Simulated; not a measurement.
Consider the formal loss of a carbene: `FC[SiH](F)F` → `[CH]F` + `F[SiH2]F`.

Program: an electronic-structure code. Geometries: PBE0-D4/def2-TZVP. ΔE: electronic, gas phase. CCSD(T)/CBS is the MP2 limit (def2-TZVPP, def2-QZVPP) plus CCSD(T) − MP2 in def2-TZVPP, frozen cores. This one scheme is used for every species. DFT in def2-TZVPP. B3LYP here is the variant with VWN-RPA as its local correlation; programs differ in this. One conformer a species, not always the lowest.

```csv
level,ΔE (kJ/mol)
LDA (SPW92),448.5
revPBE-D4,389.5
revPBE,372.1
BLYP,359.7
B3LYP,373.9
r2SCAN0,407.5
MP2/def2-TZVPP,399.6
CCSD/def2-TZVPP,371.7
```

Task: What does CCSD(T)/CBS give? (An estimate is asked.)

Result: the program gave: +381.3 kJ/mol. The listed levels differ from it by 67.2, 8.2, -9.2, -21.6, -7.4, 26.2, 18.3, -9.6 kJ/mol.

Largest T1 diagnostic among the species: 0.018.

From r2SCAN to r2SCAN0 (25 % exact exchange), in def2-TZVPP and without D4, ΔE moves by +3.4 kJ/mol. Leaving LDA and LC-ωPBE aside and taking each functional with its dispersion term where it has one, the values, not all of them listed here, spread over 36.2 kJ/mol, from BLYP-D4 to r2SCAN0-D4. LDA lies +53.6 kJ/mol from PBE without D4.

CCSD(T)/CBS has its own doubt, a few kJ/mol and more with outer-core shells, so smaller differences from it don't rank the levels.

Wall times of runs on species here (3 to 8 atoms): revPBE-D4/def2-TZVPP single point (3 runs), 0.45 to 2.3 s each on 2 to 4 threads; MP2/def2-QZVPP single point, 21 s on 2 threads. They ran on Arm Neoverse V1 or Arm Neoverse V2 (where recorded). Some hosts were shared, and the program was a development build.
